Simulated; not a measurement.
All-electron atom: the protactinium ion Pa8+ in [Hg] 6p3.

All-electron calculation, Dirac Kohn-Sham, exchange-only PBE, spin-unpolarised, spherical densities, finite nucleus; open shells fill j = l - 1/2 first; Fermi nuclear charge, rms radius 5.6995 fm. Program: a radial shooting solver on a logarithmic mesh with Libxc functionals.

Energy parts (eV):
total: -741985.35
kinetic: 902534.54
electron-nucleus: -1900818.04
Hartree: 268813.94
exchange: -12515.79

Orbitals (lengths in bohr, moments of r in powers of bohr; <r^-3> diverges for s and p1/2; r(90%) holds 90 % of the orbital's charge):
orbital,occ.,eigenvalue (eV),<r^-3>,r(90%)
1s1/2,2,-112732.4,-,0.0257
2s1/2,2,-21051.44,-,0.0909
2p1/2,2,-20315.25,-,0.0788
2p3/2,4,-16690.18,33960,0.0922
3s1/2,2,-5369.751,-,0.221
3p1/2,2,-5030.768,-,0.213
3p3/2,4,-4198.028,8382,0.238
3d3/2,4,-3651.684,1490,0.213
3d5/2,6,-3481.690,1154,0.220
4s1/2,2,-1433.009,-,0.467
4p1/2,2,-1279.983,-,0.470
4p3/2,4,-1063.989,2197,0.521
4d3/2,4,-817.6472,365.2,0.530
4d5/2,6,-777.7768,275.4,0.546
4f5/2,6,-454.3982,67.37,0.558
4f7/2,8,-444.1097,63.14,0.566
5s1/2,2,-392.8763,-,0.961
5p1/2,2,-333.7227,-,1.01
5p3/2,4,-282.8853,516.6,1.12
5d3/2,4,-195.3385,71.55,1.27
5d5/2,6,-187.6446,53.47,1.31
6s1/2,2,-135.4408,-,1.97
6p1/2,2,-116.0562,-,2.13
6p3/2,1,-104.5842,118.3,2.33

The highest occupied level is 6p3/2 at -104.58 eV. Summed over all electrons, <r^2> = 31.78 bohr^2, which gives a Langevin (diamagnetic) susceptibility term of -25.2 x 10^-6 cm^3/mol.

Run time: the run behind this took 0.18 s (wall time) on one thread (processor not recorded).
